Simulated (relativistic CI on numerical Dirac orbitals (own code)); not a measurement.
# Electric-dipole lines of Fm⁴¹⁺

Computed by Dirac-Coulomb-Breit CI, KLI orbitals optimised for each configuration, model QED (radiative potential, 1s self-energy scaled to tabulated hydrogen-like ionisation energies), unscaled Slater integrals (own radial code, finite nucleus).

Configuration list (outside the closed core [Ar] 3d10): 4s²4p⁶4d¹⁰4f¹³, 4s²4p⁶4d⁹4f¹⁴, 4s²4p⁶4d¹⁰4f¹²5s, 4s²4p⁶4d¹⁰4f¹¹5s², 4s²4p⁶4d¹⁰4f¹²5p, 4s²4p⁵4d¹⁰4f¹⁴, 4s²4p⁶4d¹⁰4f¹¹5s5p, 4s²4p⁶4d¹⁰4f¹²5d, 4s²4p⁶4d¹⁰4f¹¹5p², 4s²4p⁶4d¹⁰4f¹¹5s5d, 4s²4p⁶4d⁹4f¹²5s², 4s4p⁶4d¹⁰4f¹⁴, 4s²4p⁶4d⁸4f¹⁴5s, 4s²4p⁶4d⁹4f¹³5p, 4s²4p⁶4d¹⁰4f¹²6s, 4s²4p⁶4d¹⁰4f¹²5g. Levels of other configurations are missing.

```
λ vac (nm)                          Lower                          Upper   A (s⁻¹)  E lower (eV)  E upper (eV)
    1.8672      4s²4p⁶4d¹⁰4f¹³ ²F°7/2 [1]   4s²4p⁶4d¹⁰4f¹²5d ²F7/2 [200]  4.13e+12         0.000       664.025
    1.8695      4s²4p⁶4d¹⁰4f¹³ ²F°7/2 [1]   4s²4p⁶4d¹⁰4f¹²5d ²G9/2 [199]  3.43e+12         0.000       663.188
    2.6198      4s²4p⁶4d¹⁰4f¹³ ²F°5/2 [2]       4s²4p⁶4d⁹4f¹⁴ ²D3/2 [52]  4.48e+12        19.463       492.727
    2.9345      4s²4p⁶4d¹⁰4f¹³ ²F°7/2 [1]       4s²4p⁶4d⁹4f¹⁴ ²D5/2 [50]  3.16e+12         0.000       422.507
    4.5847  4s²4p⁶4d¹⁰4f¹²5p ²I°13/2 [28]  4s²4p⁶4d¹⁰4f¹²5d ²I13/2 [141]  1.15e+12       364.964       635.393
    4.5874   4s²4p⁶4d¹⁰4f¹²5p ²F°5/2 [32]   4s²4p⁶4d¹⁰4f¹²5d ²G7/2 [149]  1.74e+12       373.400       643.672
    4.5937   4s²4p⁶4d¹⁰4f¹²5p ²G°9/2 [30]  4s²4p⁶4d¹⁰4f¹²5d ²H11/2 [143]  1.47e+12       366.767       636.668
    4.6055  4s²4p⁶4d¹⁰4f¹²5p ⁴G°11/2 [27]  4s²4p⁶4d¹⁰4f¹²5d ⁴G11/2 [138]  1.02e+12       364.075       633.283
    4.6162   4s²4p⁶4d¹⁰4f¹²5p ²H°9/2 [37]  4s²4p⁶4d¹⁰4f¹²5d ²I11/2 [165]  1.64e+12       386.054       654.639
    4.6216  4s²4p⁶4d¹⁰4f¹²5p ⁴I°11/2 [33]  4s²4p⁶4d¹⁰4f¹²5d ⁴K13/2 [158]  1.86e+12       383.258       651.529
    4.6274  4s²4p⁶4d¹⁰4f¹²5p ²I°13/2 [28]  4s²4p⁶4d¹⁰4f¹²5d ²K15/2 [137]  1.87e+12       364.964       632.900
    4.6402  4s²4p⁶4d¹⁰4f¹²5p ²K°13/2 [42]  4s²4p⁶4d¹⁰4f¹²5d ²L15/2 [190]  1.73e+12       393.569       660.764
    4.6620  4s²4p⁶4d¹⁰4f¹²5p ⁴G°11/2 [27]   4s²4p⁶4d¹⁰4f¹²5d ⁴F9/2 [135]  1.44e+12       364.075       630.019
    5.4715   4s²4p⁶4d¹⁰4f¹²5s ²I13/2 [18]  4s²4p⁶4d¹⁰4f¹²5p ²I°13/2 [85]  6.86e+11       306.660       533.261
    5.4908    4s²4p⁶4d¹⁰4f¹²5s ⁴H13/2 [3]  4s²4p⁶4d¹⁰4f¹²5p ⁴H°13/2 [57]  6.69e+11       276.713       502.516
    5.4942    4s²4p⁶4d¹⁰4f¹²5s ²H11/2 [4]  4s²4p⁶4d¹⁰4f¹²5p ⁴G°11/2 [60]  3.58e+11       278.530       504.195
    5.5019   4s²4p⁶4d¹⁰4f¹²5s ²I11/2 [19]  4s²4p⁶4d¹⁰4f¹²5p ²I°11/2 [84]  7.78e+11       306.771       532.120
    5.5019     4s²4p⁶4d¹⁰4f¹²5s ⁴F9/2 [5]  4s²4p⁶4d¹⁰4f¹²5p ⁴G°11/2 [60]  5.62e+11       278.847       504.195
    5.5056     4s²4p⁶4d¹⁰4f¹²5s ²D5/2 [7]   4s²4p⁶4d¹⁰4f¹²5p ²F°7/2 [63]  9.46e+11       285.839       511.037
    5.5159    4s²4p⁶4d¹⁰4f¹²5s ⁴P5/2 [16]   4s²4p⁶4d¹⁰4f¹²5p ⁴D°7/2 [83]  9.50e+11       304.859       529.637
    5.5160     4s²4p⁶4d¹⁰4f¹²5s ⁴H9/2 [9]  4s²4p⁶4d¹⁰4f¹²5p ⁴H°11/2 [68]  4.52e+11       296.216       520.990
    5.5168   4s²4p⁶4d¹⁰4f¹²5s ⁴H11/2 [10]  4s²4p⁶4d¹⁰4f¹²5p ⁴H°11/2 [68]  4.40e+11       296.250       520.990
    5.5177    4s²4p⁶4d¹⁰4f¹²5s ²D5/2 [25]   4s²4p⁶4d¹⁰4f¹²5p ²F°7/2 [95]  9.82e+11       322.986       547.688
    5.5280    4s²4p⁶4d¹⁰4f¹²5s ²F7/2 [15]   4s²4p⁶4d¹⁰4f¹²5p ⁴G°9/2 [77]  6.25e+11       299.588       523.873
    5.5353    4s²4p⁶4d¹⁰4f¹²5s ²H11/2 [4]  4s²4p⁶4d¹⁰4f¹²5p ⁴H°13/2 [57]  3.89e+11       278.530       502.516
    5.5437     4s²4p⁶4d¹⁰4f¹²5s ⁴F9/2 [5]   4s²4p⁶4d¹⁰4f¹²5p ²G°9/2 [56]  5.77e+11       278.847       502.497
    5.5463     4s²4p⁶4d¹⁰4f¹²5s ²F7/2 [6]   4s²4p⁶4d¹⁰4f¹²5p ²F°5/2 [59]  1.01e+12       279.999       503.544
    5.5464    4s²4p⁶4d¹⁰4f¹²5s ²G9/2 [13]   4s²4p⁶4d¹⁰4f¹²5p ²H°9/2 [73]  5.94e+11       298.642       522.181
    5.5555     4s²4p⁶4d¹⁰4f¹²5s ⁴H9/2 [9]   4s²4p⁶4d¹⁰4f¹²5p ⁴G°9/2 [67]  5.50e+11       296.216       519.392
    5.5593    4s²4p⁶4d¹⁰4f¹²5s ²G9/2 [13]  4s²4p⁶4d¹⁰4f¹²5p ²I°11/2 [69]  7.99e+11       298.642       521.662
    5.5600     4s²4p⁶4d¹⁰4f¹²5s ²F7/2 [6]   4s²4p⁶4d¹⁰4f¹²5p ²F°7/2 [58]  6.95e+11       279.999       502.992
    5.5720     4s²4p⁶4d¹⁰4f¹²5s ²D5/2 [7]   4s²4p⁶4d¹⁰4f¹²5p ²D°5/2 [61]  5.22e+11       285.839       508.351
    5.5724     4s²4p⁶4d¹⁰4f¹²5s ²F7/2 [6]   4s²4p⁶4d¹⁰4f¹²5p ²G°9/2 [56]  3.96e+11       279.999       502.497
    5.5763    4s²4p⁶4d¹⁰4f¹²5s ²H9/2 [23]  4s²4p⁶4d¹⁰4f¹²5p ²I°11/2 [90]  1.01e+12       317.508       539.851
    5.5787    4s²4p⁶4d¹⁰4f¹²5s ⁴H13/2 [3]  4s²4p⁶4d¹⁰4f¹²5p ⁴I°15/2 [53]  1.02e+12       276.713       498.960
    5.5817   4s²4p⁶4d¹⁰4f¹²5s ⁴H11/2 [10]  4s²4p⁶4d¹⁰4f¹²5p ⁴I°13/2 [66]  1.01e+12       296.250       518.377
    5.5822    4s²4p⁶4d¹⁰4f¹²5s ²H11/2 [4]   4s²4p⁶4d¹⁰4f¹²5p ²G°9/2 [55]  9.72e+11       278.530       500.636
    5.5834    4s²4p⁶4d¹⁰4f¹²5s ²H11/2 [4]  4s²4p⁶4d¹⁰4f¹²5p ⁴G°11/2 [54]  4.10e+11       278.530       500.589
    5.5894     4s²4p⁶4d¹⁰4f¹²5s ⁴H9/2 [9]   4s²4p⁶4d¹⁰4f¹²5p ⁴G°7/2 [65]  8.38e+11       296.216       518.037
    5.5914     4s²4p⁶4d¹⁰4f¹²5s ⁴F9/2 [5]  4s²4p⁶4d¹⁰4f¹²5p ⁴G°11/2 [54]  4.74e+11       278.847       500.589
    5.6083   4s²4p⁶4d¹⁰4f¹²5s ²I13/2 [18]  4s²4p⁶4d¹⁰4f¹²5p ²K°15/2 [80]  1.01e+12       306.660       527.733
    5.6125   4s²4p⁶4d¹⁰4f¹²5s ²I11/2 [19]   4s²4p⁶4d¹⁰4f¹²5p ²H°9/2 [79]  1.00e+12       306.771       527.679
    7.8482  4s²4p⁶4d¹⁰4f¹²5p ⁴I°15/2 [53]  4s²4p⁶4d¹⁰4f¹²5d ⁴K17/2 [174]  5.47e+11       498.960       656.938
    14.192    4s²4p⁶4d¹⁰4f¹²5s ⁴H13/2 [3]  4s²4p⁶4d¹⁰4f¹²5p ⁴G°11/2 [27]  4.61e+10       276.713       364.075
    14.344    4s²4p⁶4d¹⁰4f¹²5s ²H11/2 [4]  4s²4p⁶4d¹⁰4f¹²5p ²I°13/2 [28]  3.62e+10       278.530       364.964
```

Terms are leading LS components. Brackets give the number of a level in order of energy, since labels repeat. The list gives strong lines, with weight on those to low levels, without lines whose two gauges differ by over a factor of 2.5, among the lowest 200 of 2491 levels, so that lines to higher ones, which can be the strongest, are missing. Levels whose partners in the same complex of configurations lie outside the list can be far off, and so can their lines. Rates are taken at the computed energies, electric ones in the length gauge.

At this charge energies of transitions that change n are usually good to better than 1 %, and those within a shell (Δn = 0) to a few per cent.

Question: From the table, what is the radiative lifetime of 4s²4p⁶4d¹⁰4f¹²5p ⁴H°13/2?

Answer: The listed rates from this level add up to about 1.06e+12 s⁻¹, 100 % of its decay; with all channels τ = 9.43e-13 s.

LS names give the leading component of a level, which can be under half, so a name can repeat, a term be missing and a line seem to break the LS rules.

The run behind this took 3.1 s on one thread (processor not recorded).
